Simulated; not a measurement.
Species: Ar3+. Configuration: [He] 2s2 2p4 3s2 3p3 4s2 (not the ground configuration).

Calculated with a radial shooting solver on a logarithmic mesh with Libxc functionals: Dirac Kohn-Sham, PBE, spin-unpolarised, spherical densities, finite nucleus; open shells fill j = l - 1/2 first; Fermi nuclear charge, rms radius 3.4274 fm.

Energy parts (hartree):
| part | energy |
|---|---|
| total | -504.68737 |
| kinetic | 508.16054 |
| electron-nucleus | -1158.20426 |
| Hartree | 171.76229 |
| exchange-correlation | -26.40594 |

Orbitals (lengths in bohr, moments of r in powers of bohr; <r^-3> diverges for s and p1/2; r(90%) holds 90 % of the orbital's charge):
[
 {"orbital": "1s1/2", "occ.": "2", "eigenvalue (hartree)": "-120.5626", "r(90%)": "0.153", "<r>": "0.08562", "<r^-3>": "-"},
 {"orbital": "2s1/2", "occ.": "2", "eigenvalue (hartree)": "-15.31295", "r(90%)": "0.616", "<r>": "0.3972", "<r^-3>": "-"},
 {"orbital": "2p1/2", "occ.": "2", "eigenvalue (hartree)": "-13.13078", "r(90%)": "0.579", "<r>": "0.3530", "<r^-3>": "-"},
 {"orbital": "2p3/2", "occ.": "2", "eigenvalue (hartree)": "-13.03797", "r(90%)": "0.582", "<r>": "0.3551", "<r^-3>": "140.2"},
 {"orbital": "3s1/2", "occ.": "2", "eigenvalue (hartree)": "-3.24704", "r(90%)": "1.68", "<r>": "1.143", "<r^-3>": "-"},
 {"orbital": "3p1/2", "occ.": "2", "eigenvalue (hartree)": "-2.63844", "r(90%)": "1.77", "<r>": "1.180", "<r^-3>": "-"},
 {"orbital": "3p3/2", "occ.": "1", "eigenvalue (hartree)": "-2.62485", "r(90%)": "1.78", "<r>": "1.184", "<r^-3>": "20.61"},
 {"orbital": "4s1/2", "occ.": "2", "eigenvalue (hartree)": "-1.04361", "r(90%)": "3.86", "<r>": "2.715", "<r^-3>": "-"}
]

The highest occupied level is 4s1/2 at -28.398 eV. Summed over all electrons, <r^2> = 25.35 bohr^2, which gives a Langevin (diamagnetic) susceptibility term of -20.1 x 10^-6 cm^3/mol. The density falls to 0.001 e/bohr^3 at r = 4.15 bohr.

The calculation behind this took 0.08 s of wall time on one thread (processor not recorded).
